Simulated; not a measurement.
Program: an electronic-structure code.

The input (input.yaml):

```yaml
crystal:
  periodic: [false, false, false]
  atoms:
    - { symbol: B, position_ang: [-0.536199, 1.743458, 1.449104] }
    - { symbol: C, position_ang: [0.246528, 0.459251, 1.845808] }
    - { symbol: B, position_ang: [0.809095, -0.108225, 0.499401] }
    - { symbol: P, position_ang: [0.261128, -1.738972, -0.263618] }
    - { symbol: Si, position_ang: [-0.091899, -1.095047, -2.389014] }
    - { symbol: H, position_ang: [-1.744945, 1.777038, 1.488679] }
    - { symbol: H, position_ang: [0.057512, 2.723606, 1.060254] }
    - { symbol: H, position_ang: [1.144246, 0.795716, 2.400898] }
    - { symbol: H, position_ang: [-0.345812, -0.266468, 2.418933] }
    - { symbol: H, position_ang: [1.698662, 0.475089, -0.08052] }
    - { symbol: H, position_ang: [-1.070372, -1.884035, 0.22173] }
    - { symbol: H, position_ang: [-0.967793, 0.109177, -2.522911] }
    - { symbol: H, position_ang: [1.24977, -0.79345, -2.967702] }
    - { symbol: H, position_ang: [-0.723022, -2.226238, -3.132442] }
basis:
  gaussian: { orbitals: def2-SVP }
hamiltonian:
  xc: pbe0
  dispersion: d4
neb:
  order_check: false
  images: 9
  f_tol: 0.5
  max_iterations: 8
  final_atoms:
    - { symbol: B, position_ang: [0.32552372, 2.05085852, 0.60231752] }
    - { symbol: C, position_ang: [-0.45406901, -0.07592372, 2.28995047] }
    - { symbol: B, position_ang: [0.13348156, 0.46553535, 1.08088668] }
    - { symbol: P, position_ang: [0.68076543, -0.87664914, -0.20792796] }
    - { symbol: Si, position_ang: [-0.4905852, -0.85024495, -2.1530951] }
    - { symbol: H, position_ang: [0.7618003, 2.41274832, -0.47745396] }
    - { symbol: H, position_ang: [0.01189289, 2.94587536, 1.36137007] }
    - { symbol: H, position_ang: [-0.8319046, 0.60277161, 3.06463503] }
    - { symbol: H, position_ang: [-0.58123266, -1.13685546, 2.54076962] }
    - { symbol: H, position_ang: [2.02328014, -0.82380375, -0.66894335] }
    - { symbol: H, position_ang: [0.6112703, -2.23797008, 0.19156896] }
    - { symbol: H, position_ang: [-1.89214995, -1.2035163, -1.79698237] }
    - { symbol: H, position_ang: [-0.39356701, 0.53579856, -2.68498148] }
    - { symbol: H, position_ang: [0.08239309, -1.83772433, -3.11351413] }
  initial_path:
    images:
      - { positions_ang: [[-0.536199, 1.743458, 1.449104], [0.246528, 0.459251, 1.845808], [0.809095, -0.108225, 0.499401], [0.261128, -1.738972, -0.263618], [-0.091899, -1.095047, -2.389014], [-1.744945, 1.777038, 1.488679], [0.057512, 2.723606, 1.060254], [1.144246, 0.795716, 2.400898], [-0.345812, -0.266468, 2.418933], [1.698662, 0.475089, -0.08052], [-1.070372, -1.884035, 0.22173], [-0.967793, 0.109177, -2.522911], [1.24977, -0.79345, -2.967702], [-0.723022, -2.226238, -3.132442]] }
      - { positions_ang: [[-0.51911137, 1.77027316, 1.36827402], [0.1823022, 0.45985319, 1.77723948], [0.8689788, -0.09705412, 0.5190167], [0.42794091, -1.72823608, -0.28970623], [-0.13179953, -1.0484119, -2.3049421], [-1.71514457, 1.84656725, 1.31577483], [0.10408986, 2.74303715, 1.06780192], [0.97195315, 0.74116208, 2.43278841], [-0.46377004, -0.25396258, 2.22544485], [1.85482864, 0.21602622, -0.06378679], [-0.87654123, -1.9569519, 0.25462862], [-1.0593433, 0.05183355, -2.27966224], [1.08202785, -0.60654155, -2.92790809], [-0.73951239, -2.16669447, -3.06636339]] }
      - { positions_ang: [[-0.50202374, 1.79708832, 1.28744403], [0.11807641, 0.46045538, 1.70867096], [0.92886261, -0.08588324, 0.53863241], [0.59475382, -1.71750016, -0.31579446], [-0.17170006, -1.0017768, -2.22087021], [-1.68534414, 1.9160965, 1.14287066], [0.15066772, 2.76246829, 1.07534985], [0.79966031, 0.68660816, 2.46467882], [-0.58172808, -0.24145717, 2.03195671], [2.01099528, -0.04303655, -0.04705357], [-0.68271046, -2.02986879, 0.28752724], [-1.1508936, -0.0055099, -2.03641347], [0.91428571, -0.4196331, -2.88811418], [-0.75600277, -2.10715094, -3.00028478]] }
      - { positions_ang: [[-0.48493611, 1.82390348, 1.20661405], [0.05385061, 0.46105756, 1.64010245], [0.98874641, -0.07471235, 0.55824811], [0.76156674, -1.70676424, -0.34188269], [-0.21160059, -0.9551417, -2.13679831], [-1.65554371, 1.98562576, 0.96996649], [0.19724558, 2.78189944, 1.08289777], [0.62736746, 0.63205424, 2.49656923], [-0.69968611, -0.22895175, 1.83846856], [2.16716192, -0.30209933, -0.03032036], [-0.48887969, -2.10278569, 0.32042586], [-1.24244391, -0.06285336, -1.79316471], [0.74654356, -0.23272465, -2.84832028], [-0.77249316, -2.04760741, -2.93420617]] }
      - { positions_ang: [[-0.46784848, 1.85071864, 1.12578407], [-0.01037518, 0.46165975, 1.57153393], [1.04863022, -0.06354147, 0.57786382], [0.92837965, -1.69602832, -0.36797092], [-0.25150112, -0.90850661, -2.05272642], [-1.62574327, 2.05515501, 0.79706231], [0.24382344, 2.80133059, 1.0904457], [0.45507461, 0.57750032, 2.52845964], [-0.81764415, -0.21644633, 1.64498041], [2.32332856, -0.56116211, -0.01358715], [-0.29504892, -2.17570259, 0.35332449], [-1.33399421, -0.12019681, -1.54991595], [0.57880142, -0.0458162, -2.80852637], [-0.78898355, -1.98806388, -2.86812756]] }
      - { positions_ang: [[-0.45076085, 1.8775338, 1.04495408], [-0.07460098, 0.46226194, 1.50296541], [1.10851402, -0.05237059, 0.59747952], [1.09519256, -1.6852924, -0.39405915], [-0.29140165, -0.86187151, -1.96865452], [-1.59594284, 2.12468426, 0.62415814], [0.2904013, 2.82076173, 1.09799362], [0.28278176, 0.5229464, 2.56035004], [-0.93560219, -0.20394092, 1.45149227], [2.47949519, -0.82022488, 0.00314606], [-0.10121815, -2.24861948, 0.38622311], [-1.42554451, -0.17754026, -1.30666719], [0.41105927, 0.14109226, -2.76873246], [-0.80547393, -1.92852035, -2.80204895]] }
      - { positions_ang: [[-0.29550393, 1.91219874, 0.95642677], [-0.15049459, 0.35462481, 1.66036242], [0.91350753, 0.0512106, 0.69416095], [1.01230714, -1.52356375, -0.35683291], [-0.33123836, -0.8595462, -2.00554264], [-1.12439422, 2.18229707, 0.40383572], [0.23469962, 2.84578446, 1.15066891], [0.05984449, 0.53891145, 2.66120704], [-0.86472828, -0.39052383, 1.66934774], [2.38825218, -0.82094066, -0.13127182], [0.04127954, -2.2464896, 0.34729228], [-1.5188656, -0.38273547, -1.40473022], [0.25013401, 0.22003352, -2.75198226], [-0.62790053, -1.91036115, -2.86434198]] }
      - { positions_ang: [[-0.14024702, 1.94686369, 0.86789946], [-0.22638819, 0.24698768, 1.81775944], [0.71850104, 0.15479178, 0.79084239], [0.92942171, -1.3618351, -0.31960667], [-0.37107507, -0.85722088, -2.04243076], [-0.65284559, 2.23990989, 0.1835133], [0.17899794, 2.87080718, 1.2033442], [-0.16309278, 0.55487649, 2.76206404], [-0.79385438, -0.57710673, 1.88720321], [2.29700917, -0.82165643, -0.2656897], [0.18377723, -2.24435972, 0.30836145], [-1.61218669, -0.58793068, -1.50279326], [0.08920876, 0.29897478, -2.73523207], [-0.45032712, -1.89220194, -2.92663502]] }
      - { positions_ang: [[0.0150099, 1.98152863, 0.77937214], [-0.3022818, 0.13935055, 1.97515645], [0.52349454, 0.25837297, 0.88752382], [0.84653629, -1.20010644, -0.28238044], [-0.41091178, -0.85489557, -2.07931887], [-0.18129696, 2.2975227, -0.03680912], [0.12329626, 2.89582991, 1.25601949], [-0.38603006, 0.57084153, 2.86292103], [-0.72298047, -0.76368964, 2.10505868], [2.20576616, -0.8223722, -0.40010759], [0.32627492, -2.24222984, 0.26943062], [-1.70550778, -0.79312588, -1.60085629], [-0.0717165, 0.37791604, -2.71848187], [-0.27275372, -1.87404274, -2.98892806]] }
      - { positions_ang: [[0.17026681, 2.01619358, 0.69084483], [-0.3781754, 0.03171341, 2.13255346], [0.32848805, 0.36195416, 0.98420525], [0.76365086, -1.03837779, -0.2451542], [-0.45074849, -0.85257026, -2.11620699], [0.29025167, 2.35513551, -0.25713154], [0.06759457, 2.92085263, 1.30869478], [-0.60896733, 0.58680657, 2.96377803], [-0.65210656, -0.95027255, 2.32291415], [2.11452315, -0.82308798, -0.53452547], [0.46877261, -2.24009996, 0.23049979], [-1.79882886, -0.99832109, -1.69891933], [-0.23264175, 0.4568573, -2.70173167], [-0.09518031, -1.85588353, -3.05122109]] }
      - { positions_ang: [[0.32552372, 2.05085852, 0.60231752], [-0.45406901, -0.07592372, 2.28995047], [0.13348156, 0.46553535, 1.08088668], [0.68076543, -0.87664914, -0.20792796], [-0.4905852, -0.85024495, -2.1530951], [0.7618003, 2.41274832, -0.47745396], [0.01189289, 2.94587536, 1.36137007], [-0.8319046, 0.60277161, 3.06463503], [-0.58123266, -1.13685546, 2.54076962], [2.02328014, -0.82380375, -0.66894335], [0.6112703, -2.23797008, 0.19156896], [-1.89214995, -1.2035163, -1.79698237], [-0.39356701, 0.53579856, -2.68498148], [0.08239309, -1.83772433, -3.11351413]] }
  spring: -5.0
```

Run as:

```bash
$ dft run input.yaml --threads 2 --pin off --max-ram 3072MiB --backend cpu --events-out ev --progress --plain --runs-dir out
```

Q: What does the program answer?

A: The program refused the input.

```
Error: invalid value for `neb.spring`: must be finite and > 0; got -5 eV/Å²
```

The PBE0-D4/def2-SVP path search behind this (14 atoms in its input) lasted 0.03 s of wall time on 2 threads of Intel Xeon Platinum 8488C (Sapphire Rapids). The host was shared, and the program was a development build.
